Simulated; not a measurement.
Problem. The mean radii <r> (bohr) of the occupied orbitals of an atom or ion are listed with their occupations. Method: scalar-relativistic Kohn-Sham, LB94 model potential, spin-polarised, spherical densities, finite nucleus; Fermi nuclear charge, rms radius of each element as measured or else 0.836 A^(1/3) + 0.57 fm; computed with a radial shooting solver on a logarithmic mesh with Libxc functionals.

orbital  occ.      <r>
1s down     1  0.01342
1s up       1  0.01342
2s down     1  0.05631
2s up       1  0.05631
2p down     3  0.05260
2p up       3  0.05260
3s up       1   0.1446
3s down     1   0.1446
3p up       3   0.1486
3p down     3   0.1486
3d up       5   0.1351
3d down     5   0.1350
4s up       1   0.2993
4s down     1   0.2994
4p up       3   0.3168
4p down     3   0.3170
4d up       5   0.3183
4d down     5   0.3186
4f up       2   0.2948

Name the element and its charge. Open shells, if any, are filled with parallel spins first.

Solution. Z = 93, neptunium, charge +45: Np45+ in [Kr] 4d10 4f2. The 1s radius gives Z: for a bare nucleus <r> = (2 gamma + 1)/(2Z) with gamma = sqrt(1 - (Z/c)^2), 0.01327 bohr for Z = 93, and screening makes it slightly larger (0.01342 here). The occupations add up to 48, and the charge is Z minus that.

Cost: the run behind this took 0.41 s on one thread (processor not recorded).
